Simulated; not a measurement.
Values are calculated unless marked as measured or tabulated.
Removal energies from the neptunium ion Np9+, [Hg] 6p(1/2: 2, 3/2: 2), by Delta-SCF beside the eigenvalue of the level emptied. Level of theory: Dirac Kohn-Sham, BLYP, spin-unpolarised, spherical densities, finite nucleus; Fermi nuclear charge, rms radius of each element as measured or else 0.836 A^(1/3) + 0.57 fm (a radial shooting solver on a logarithmic mesh with Libxc functionals). Sub-shells are occupied by j as written (lower j first in brackets).

removed from	final configuration	Delta-SCF (eV)	-eigenvalue (eV)
6p3/2	[Hg] 6p(1/2: 2, 3/2: 1)	134.71	127.47
6p1/2	[Hg] 6p(1/2: 1, 3/2: 2)	149.84	141.94
6s1/2	[Xe] 4f14 5d10 6s1 6p(1/2: 2, 3/2: 2)	172.08	163.69
5d5/2	[Xe] 4f14 5d(3/2: 4, 5/2: 5) 6s2 6p(1/2: 2, 3/2: 2)	239.15	227.21

Timing: 5 timed runs behind this took 0.23 to 0.24 s of wall time each (median 0.24 s), on one thread (processor not recorded).
